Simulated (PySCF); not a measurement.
Isomers of C2H5F3OSi, mass 130.006 u with the commonest isotopes. The calculation used CAM-B3LYP/def2-SVPD in PySCF (dipole) on a GFN2-xTB geometry, gas phase. One conformer each, none proved a minimum here; rigid rotors.

Task: Order these by dipole moment, smallest first.
A. `[F:1][CH:2]([F:3])[O:4][C@@H:5]([F:6])[SiH3:7]` with F1–C2–O4–C5 73°, C2–O4–C5–F6 65°
B. `[CH3:1][Si@H:2]([OH:3])[C:4]([F:5])([F:6])[F:7]` with C1–Si2–O3–H -67°
C. `[F:1][SiH2:2][O:3][CH2:4][CH:5]([F:6])[F:7]` with F1–Si2–O3–C4 60°, Si2–O3–C4–C5 167°, O3–C4–C5–F6 159°
D. `[CH3:1][CH2:2][O:3][Si:4]([F:5])([F:6])[F:7]` with C1–C2–O3–Si4 180°

Result: C (1.30 D), A (2.17 D), B (2.77 D), D (3.28 D).

Task: Order these by radius of gyration √(Σ m r²/M), largest first.
A. `[CH3:1][CH2:2][O:3][Si:4]([F:5])([F:6])[F:7]` with C1–C2–O3–Si4 180°
B. `[CH3:1][Si@H:2]([OH:3])[C:4]([F:5])([F:6])[F:7]` with C1–Si2–O3–H -67°
C. `[F:1][CH:2]([F:3])[O:4][C@@H:5]([F:6])[SiH3:7]` with F1–C2–O4–C5 73°, C2–O4–C5–F6 65°
D. `[F:1][SiH2:2][O:3][CH2:4][CH:5]([F:6])[F:7]` with F1–Si2–O3–C4 60°, Si2–O3–C4–C5 167°, O3–C4–C5–F6 159°

Result: D (2.261 Å), C (2.031 Å), A (1.918 Å), B (1.797 Å).

Task: Order these by rotational constant B, largest first.
A. `[F:1][CH:2]([F:3])[O:4][C@@H:5]([F:6])[SiH3:7]` with F1–C2–O4–C5 73°, C2–O4–C5–F6 65°
B. `[CH3:1][Si@H:2]([OH:3])[C:4]([F:5])([F:6])[F:7]` with C1–Si2–O3–H -67°
C. `[CH3:1][CH2:2][O:3][Si:4]([F:5])([F:6])[F:7]` with C1–C2–O3–Si4 180°
D. `[F:1][SiH2:2][O:3][CH2:4][CH:5]([F:6])[F:7]` with F1–Si2–O3–C4 60°, Si2–O3–C4–C5 167°, O3–C4–C5–F6 159°

Result: B (1683 MHz), C (1249 MHz), A (1100 MHz), D (854.7 MHz).

```
               SMILES  point group  Ia (u·Å²)  Ib (u·Å²)  Ic (u·Å²)      κ  μa (D)  μb (D)  μc (D)
   C[Si@H](O)C(F)(F)F           C1     175.28     300.33     363.59  -0.61    2.56    0.76    0.73
       F[SiH2]OCC(F)F           C1      86.06     591.29     652.19  -0.97    1.15    0.60    0.04
       CCO[Si](F)(F)F           Cs     136.20     404.56     415.84  -0.97    3.15    0.94    0.00
FC(F)O[C@@H](F)[SiH3]           C1     127.13     459.42     486.36  -0.96    2.02    0.36    0.68
```

Cost: 4 timed runs behind this (TDDFT CAM-B3LYP/def2-SVPD; inputs of 12 atoms) needed 67 to 73 s of wall time each, on one thread of Arm Neoverse N1. The hosts were shared with other jobs.
